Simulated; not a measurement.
All-electron atom: Lr XXIII in [Hg] 5f1. Method: Dirac Kohn-Sham, exchange-only PBE, spin-unpolarised, spherical densities, finite nucleus; open shells fill j = l - 1/2 first; Fermi nuclear charge, rms radius 5.95 fm (estimated from 0.836 A^(1/3) + 0.57 fm); computed with a radial shooting solver on a logarithmic mesh with Libxc functionals.

X-ray form factor f0, the Fourier transform of the density (f0(0) = 81):

sin(theta)/lambda (1/angstrom),f0 (electrons)
0.05,80.748
0.1,80.001
0.15,78.789
0.2,77.160
0.25,75.172
0.3,72.896
0.4,67.768
0.5,62.332
0.6,57.029
0.8,47.797
1,40.723
1.25,34.161
1.5,29.084
2,21.446

Time and hardware: the run behind this needed 0.16 s of wall time on one thread (processor not recorded).
